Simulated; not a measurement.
CH4FOSi, SMILES `[CH2][SiH](O)F` radical. Charge 0, multiplicity 2.

Cartesian coordinates in Å:
```
C 0.440 -1.162 0.287
Si 0.187 0.564 -0.270
O -1.113 1.264 0.429
F 0.013 0.511 -1.859
H 0.634 -1.978 -0.402
H 0.457 -1.437 1.337
H 1.316 1.468 0.025
H -1.935 0.771 0.454
```

What are the harmonic wavenumbers in cm⁻¹ at PBE0-D4/def2-TZVP (finite differences of forces, unscaled)? (Best estimate.)

The calculation gave: 112, 217, 261, 323, 346, 600, 696, 745, 784, 838, 891, 900, 963, 1391, 2268, 3147, 3243, 3921.

Is this a minimum?

Yes, all 18 modes are real.

Give the ideal-gas thermochemistry at 298.15 K and 1 bar (rigid rotor, harmonic oscillator; point group C1, symmetry number 1).

Zero-point energy 129.5 kJ/mol; H(298) − E = 147.7 kJ/mol; entropy 320.8 J/(mol·K), of which translation 163.4, rotation 104.9, vibration 46.7, electronic 5.8; G(298) − E = 52.0 kJ/mol.

Wall times of runs on this molecule (8 atoms): PBE0-D4/def2-TZVP relaxation, 16 s; PBE0-D4/def2-TZVP vibrational analysis, 34 s. They ran on 4 threads of Intel Xeon Platinum 8581C. The hosts were shared with other jobs. The program was a development build.
